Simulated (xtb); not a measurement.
C₂H₅ (SMILES [CH2]C), doublet, at a GFN2-xTB geometry.

xtb was given this input:
```
$ xtb mol.xyz --gfn 1 --uhf 1 --vomega --json

# file mol.xyz
7

C     -0.02614715    -0.68564880    -0.01471818
C      0.00914777     0.78429993     0.01653914
H      0.98817534    -1.11000404    -0.01568722
H     -0.53087951    -1.08690884     0.86435588
H     -0.52155198    -1.05009079    -0.91400379
H      0.10921562     1.30609826     0.94783358
H      0.05703688     1.34899869    -0.89342413
```

**Question.** Estimate the vertical ionisation energy (with the method's empirical shift) that xtb with GFN1-xTB returns for this input.

**Answer.** 8.91 eV

**Question.** What vertical electron affinity (with the method's empirical shift) does GFN1-xTB give?

**Answer.** 0.01 eV
